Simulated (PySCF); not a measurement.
# One change at a time: excitation energies

Computed, not measured: TDDFT B3LYP/def2-SVPD, vertical, gas phase, core orbitals frozen in the response in PySCF 2.14.0, density-fitted response routines. Geometries: PBE0-D3(BJ)/def2-SVP; one conformer of each isolated species. Triplets are in the Tamm–Dancoff approximation. Atoms past krypton carry core potentials; spin–orbit coupling is left out.

Parent: CoH(CO)4 (`[H][Co](<-[C-]#[O+])(<-[C-]#[O+])(<-[C-]#[O+])<-[C-]#[O+]`), with lowest singlet excitation energy 4.10 eV, lowest triplet energy 3.49 eV, HOMO energy -7.49 eV, HOMO–LUMO gap 6.04 eV. Its spectrum: 4.10 eV (f 0.001); 4.14 eV (f 0.001); 4.42 eV (f 0.000); 4.63 eV (f 0.003 summed over 2 states); 4.80 eV (f 0.001).

(1) Order the derivatives by their lowest singlet excitation, lowest first, with the shift from the parent.
A. ligand: H to SiH3: `[O+]#[C-]->[Co]([SiH3])(<-[C-]#[O+])(<-[C-]#[O+])<-[C-]#[O+]`
B. ligand: H to CHO: `O=[CH][Co](<-[C-]#[O+])(<-[C-]#[O+])(<-[C-]#[O+])<-[C-]#[O+]`
C. ligand: H to Me: `[CH3][Co](<-[C-]#[O+])(<-[C-]#[O+])(<-[C-]#[O+])<-[C-]#[O+]`
D. ligand: H to Br: `[O+]#[C-]->[Co]([Br])(<-[C-]#[O+])(<-[C-]#[O+])<-[C-]#[O+]`
E. ligand: H to F: `[O+]#[C-]->[Co]([F])(<-[C-]#[O+])(<-[C-]#[O+])<-[C-]#[O+]`
F. ligand: H to CN: `N#[C][Co](<-[C-]#[O+])(<-[C-]#[O+])(<-[C-]#[O+])<-[C-]#[O+]`
G. ligand: H to I: `[O+]#[C-]->[Co]([I])(<-[C-]#[O+])(<-[C-]#[O+])<-[C-]#[O+]`

(1) G (shift -1.74 eV), D (shift -1.62 eV), E (shift -1.43 eV), B (shift -0.66 eV), F (shift -0.37 eV), C (shift -0.18 eV), A (shift +0.02 eV).

```csv
change,SMILES,Δ S1 (eV),Δ T1 (eV),Δ HOMO (eV),Δ gap (eV)
ligand: H to SiH3,[O+]#[C-]->[Co]([SiH3])(<-[C-]#[O+])(<-[C-]#[O+])<-[C-]#[O+],+0.02,+0.08,-0.08,-0.14
ligand: H to CN,N#[C][Co](<-[C-]#[O+])(<-[C-]#[O+])(<-[C-]#[O+])<-[C-]#[O+],-0.37,-0.52,-0.54,-0.28
ligand: H to Br,[O+]#[C-]->[Co]([Br])(<-[C-]#[O+])(<-[C-]#[O+])<-[C-]#[O+],-1.62,-1.70,+0.25,-1.83
ligand: H to F,[O+]#[C-]->[Co]([F])(<-[C-]#[O+])(<-[C-]#[O+])<-[C-]#[O+],-1.43,-1.70,-0.11,-1.07
ligand: H to CHO,O=[CH][Co](<-[C-]#[O+])(<-[C-]#[O+])(<-[C-]#[O+])<-[C-]#[O+],-0.66,-0.45,+0.42,-1.09
ligand: H to Me,[CH3][Co](<-[C-]#[O+])(<-[C-]#[O+])(<-[C-]#[O+])<-[C-]#[O+],-0.18,-0.23,+0.18,-0.11
ligand: H to I,[O+]#[C-]->[Co]([I])(<-[C-]#[O+])(<-[C-]#[O+])<-[C-]#[O+],-1.74,-1.71,+0.59,-2.27
```

S1 falls most with ligand: H to I (-1.74 eV), and none raises it by more than 0.03 eV. S1 is simply the lowest singlet of each species and needn't be the same kind of state throughout. Over these 7 changes the shifts of S1 and of the HOMO–LUMO gap correlate with r = 0.93.

Lowest levels of each derivative:
- `[O+]#[C-]->[Co]([SiH3])(<-[C-]#[O+])(<-[C-]#[O+])<-[C-]#[O+]`: 4.12 eV (f 0.000); 4.15 eV (f 0.000); 4.18 eV (f 0.000)
- `N#[C][Co](<-[C-]#[O+])(<-[C-]#[O+])(<-[C-]#[O+])<-[C-]#[O+]`: 3.73 eV (f 0.002); 3.77 eV (f 0.002); 4.18 eV (f 0.000)
- `[O+]#[C-]->[Co]([Br])(<-[C-]#[O+])(<-[C-]#[O+])<-[C-]#[O+]`: 2.48 eV (f 0.000); 2.54 eV (f 0.000); 3.29 eV (f 0.001)
- `[O+]#[C-]->[Co]([F])(<-[C-]#[O+])(<-[C-]#[O+])<-[C-]#[O+]`: 2.67 eV (f 0.001); 2.70 eV (f 0.001); 3.38 eV (f 0.000 summed over 2 states)
- `O=[CH][Co](<-[C-]#[O+])(<-[C-]#[O+])(<-[C-]#[O+])<-[C-]#[O+]`: 3.44 eV (f 0.001); 3.91 eV (f 0.000); 4.04 eV (f 0.004)
- `[CH3][Co](<-[C-]#[O+])(<-[C-]#[O+])(<-[C-]#[O+])<-[C-]#[O+]`: 3.92 eV (f 0.001); 3.96 eV (f 0.001); 4.25 eV (f 0.000)
- `[O+]#[C-]->[Co]([I])(<-[C-]#[O+])(<-[C-]#[O+])<-[C-]#[O+]`: 2.36 eV (f 0.000); 2.38 eV (f 0.000); 3.16 eV (f 0.003 summed over 2 states)

Time and hardware: 8 timed runs behind this (TDDFT B3LYP/def2-SVPD; inputs of 10 to 13 atoms) needed 93 s to 11 min of wall time each (median 6 min), on one thread of various AMD EPYC, Arm Neoverse and Intel Xeon processors. The hosts were shared with other jobs, which can slow a run.
